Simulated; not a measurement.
The numbers below are computed, except where a source is named.
Fractional charge and spin in the 6s shell of americium: the spin-up occupation runs from 0 to 1 and the spin-down occupation from 0 to 1; the fullest corner is Am2+, [Xe] 4f14 5d10 5f(up 3.5, down 3.5) 6p6 6s(up 1, down 1). Code: a radial shooting solver on a logarithmic mesh with Libxc functionals. Model: scalar-relativistic Kohn-Sham, PBEsol, spin-polarised, spherical densities, finite nucleus; Fermi nuclear charge, rms radius of each element as measured or else 0.836 A^(1/3) + 0.57 fm. Energy (eV) above the fullest corner. The planes named below are the two flat planes that join the four corners, with an edge along up + down = one added electron.

| down \ up | 0 | 0.5 | 1 |
|---|---|---|---|
| 0 | 155.220 | 111.216 | 70.618 |
| 0.5 | 111.216 | 70.814 | 33.717 |
| 1 | 70.618 | 33.717 | 0.000 |

Corners above the fullest one (they belong to Am3+ and the next ion): (up 1, down 0) 70.618 eV, (up 0, down 1) 70.618 eV, (up 0, down 0) 155.22 eV. With half an added electron in each spin the energy lies 0.196 eV from the planes, and with half an added electron in spin up alone -1.703 eV. The planes are only a guide here: the flat-plane condition holds for ground states with one frontier orbital, while this shell lies below other occupied shells, so the corners above the fullest one are inner-hole states and not the ground states of those ions.

Cost: 6 timed runs behind this took 0.43 to 0.45 s of wall time each (median 0.44 s), on one thread (processor not recorded).
